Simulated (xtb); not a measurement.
xtb input (GFN1-xTB):

```bash
xtb mol.xyz --gfn 1 --sp --chrg 0 --uhf 0
```
mol.xyz:
```
3

Zn     0.00000000     0.00000000     0.00000000
H     -0.00000000    -0.00000000    -1.54404455
H      0.00000000     0.00000000     1.54404455
```

End of the output:

```
         :::::::::::::::::::::::::::::::::::::::::::::::::::::
         ::                     SUMMARY                     ::
         :::::::::::::::::::::::::::::::::::::::::::::::::::::
         :: total energy              -1.876606862304 Eh    ::
         :: gradient norm              0.004810752044 Eh/a0 ::
         :: HOMO-LUMO gap              6.966156602687 eV    ::
         ::.................................................::
         :: SCC energy                -1.884948165396 Eh    ::
         :: -> electrostatic           0.003685480502 Eh    ::
         :: repulsion energy           0.008601320746 Eh    ::
         :: dispersion energy         -0.000260017654 Eh    ::
         :: halogen bond corr.         0.000000000000 Eh    ::
         :: add. restraining           0.000000000000 Eh    ::
         :: total charge              -0.000000000000 e     ::
         :::::::::::::::::::::::::::::::::::::::::::::::::::::

           -------------------------------------------------
          |                Property Printout                |
           -------------------------------------------------

    * Orbital Energies and Occupations

         #    Occupation            Energy/Eh            Energy/eV
      -------------------------------------------------------------
         1        2.0000           -0.4866973             -13.2437
         2        2.0000           -0.4329259             -11.7805 (HOMO)
         3                         -0.1769243              -4.8144 (LUMO)
         4                         -0.1769243              -4.8144
         5                         -0.1225864              -3.3357
         6                         -0.0552234              -1.5027
         7                          0.0316162               0.8603
         8                          0.5991855              16.3047
      -------------------------------------------------------------
                  HL-Gap            0.2560015 Eh            6.9662 eV
             Fermi-level           -0.3049251 Eh           -8.2974 eV

  Mulliken/CM5 charges         n(s)   n(p)   n(d)
     1Zn    0.26391  0.25336   1.131  0.605  0.000
     2H    -0.13196 -0.12668   1.132  0.000  0.000
     3H    -0.13196 -0.12668   1.132  0.000  0.000

Wiberg/Mayer (AO) data.
largest (>0.10) Wiberg bond orders for each atom

 ---------------------------------------------------------------------------
     #   Z sym  total        # sym  WBO       # sym  WBO       # sym  WBO
 ---------------------------------------------------------------------------
     1  30 Zn   1.827 --     3 H    0.914     2 H    0.914
     2   1 H    0.986 --     1 Zn   0.914
     3   1 H    0.986 --     1 Zn   0.914
 ---------------------------------------------------------------------------

Topologies differ in total number of bonds
Writing topology from bond orders to xtbtopo.mol

 dipole moment from electron density (au)
     X       Y       Z
   0.0000   0.0000   0.0000  total (Debye):    0.000

           -------------------------------------------------
          | TOTAL ENERGY               -1.876606862304 Eh   |
          | GRADIENT NORM               0.004810752044 Eh/α |
Note: The following floating-point exceptions are signalling: IEEE_DENORMAL
normal termination of xtb
          | HOMO-LUMO GAP               6.966156602687 eV   |
           -------------------------------------------------

------------------------------------------------------------------------
------------------------------------------------------------------------
 total:
 SCF:
```
